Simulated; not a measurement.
Values are calculated unless marked as measured or tabulated.
Sc4+, configuration [Ne] 3s1 3p5 4f1 (not the ground configuration). Level of theory: non-relativistic Kohn-Sham, exchange-only LDA, spin-unpolarised, spherical densities, point nucleus (a radial shooting solver on a logarithmic mesh with Libxc functionals).

Radial electron density D(r) = 4 pi r^2 rho(r):

r (bohr),D(r) (e/bohr)
0.005305,1.733
0.006078,2.203
0.006963,2.786
0.007978,3.505
0.009067,4.325
0.01039,5.372
0.0119,6.618
0.01353,7.988
0.0155,9.656
0.01775,11.54
0.02034,13.60
0.02312,15.65
0.02649,17.87
0.03035,20.01
0.03477,21.92
0.03951,23.35
0.04527,24.32
0.05186,24.62
0.05942,24.19
0.06753,23.18
0.07737,21.69
0.08864,20.09
0.1007,18.89
0.1154,18.34
0.1322,18.79
0.1515,20.26
0.1722,22.25
0.1973,24.39
0.226,25.76
0.259,25.64
0.2943,23.84
0.3372,20.34
0.3863,15.89
0.4391,11.79
0.503,8.432
0.5763,6.634
0.6603,6.275
0.7504,6.669
0.8597,7.067
0.985,6.838
1.128,5.829
1.283,4.412
1.469,2.857
1.684,1.625
1.929,0.8653
2.192,0.5204
2.511,0.3916
2.877,0.3601
3.27,0.3360
3.747,0.2819
4.293,0.2023
4.918,0.1200
5.589,0.06002
6.404,0.02254
7.337,0.006371
8.405,0.001305
9.553,0.0002105

D(r) has 3 maxima, at r = 0.0510, 0.239, 0.888 bohr, and minima at 0.116, 0.645 bohr, inside which lie 2.14, 10.47 electrons.

Time and hardware: the run behind this needed 0.06 s of wall time on one thread (processor not recorded).
